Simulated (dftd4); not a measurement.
C4H12Al2Br2, singlet, geometry from GFN2-xTB (such geometries of metal compounds can be far from the true shape); D4 for wb97x in dftd4.

Input for dftd4:
```
$ dftd4 mol.xyz --func wb97x --charge 0 --json dftd4.json --noedisp

# file mol.xyz
20

Al     1.73822706    -0.03119303    -0.00916176
Al    -1.73928670     0.03125345     0.01582150
Br     0.03181341     1.79302517    -0.00486025
C      2.37860907    -0.04005405     1.86693358
H      2.96615857    -0.93392873     2.10602438
H      1.56381633    -0.00661354     2.60489542
H      3.02531092     0.81564970     2.09249500
C      2.37205099    -0.04734998    -1.88715882
H      2.95717770    -0.94354009    -2.12376564
H      3.01913114     0.80609106    -2.11968892
H      1.55429327    -0.01658437    -2.62191735
Br    -0.03215071    -1.79288921    -0.00504501
C     -2.35049493     0.03627988     1.90171387
H     -2.97321386    -0.83321561     2.14193720
H     -2.95442259     0.91741663     2.14677578
H     -1.52283882     0.02519247     2.62598453
C     -2.39800678     0.05055823    -1.85363525
H     -3.06046172    -0.79360274    -2.07622148
H     -1.58981362     0.00602273    -2.59827157
H     -2.97250685     0.95496401    -2.08526019
```

The log (banner, timings and long lists left out):

```
                    ____  _____ _____     ____  _  _
      -------------|  _ \|  ___|_   _|---|  _ \| || |------------
     |             | | | | |_    | | ___ | | | | || |_           |
     |             | |_| |  _|   | ||___|| |_| |__   _|          |
     |             |____/|_|     |_|     |____/   |_|            |
     |             ===================================           |
     |            E. Caldeweyher, S. Ehlert & S. Grimme          |
     |          Mulliken Center for Theoretical Chemistry        |
     |                    University of Bonn                     |
      -----------------------------------------------------------

Rational (Becke-Johnson) damping: wb97x-D4-ATM
---------------------
  s6         1.0000
  s8         0.5093
  s9         1.0000
  a1         0.0662
  a2         5.4487
 alp        16.0000
--------------------

Dispersion energy:      -5.9159474261989E-02 Eh

[Info] JSON dump of results written to 'dftd4.json'
```
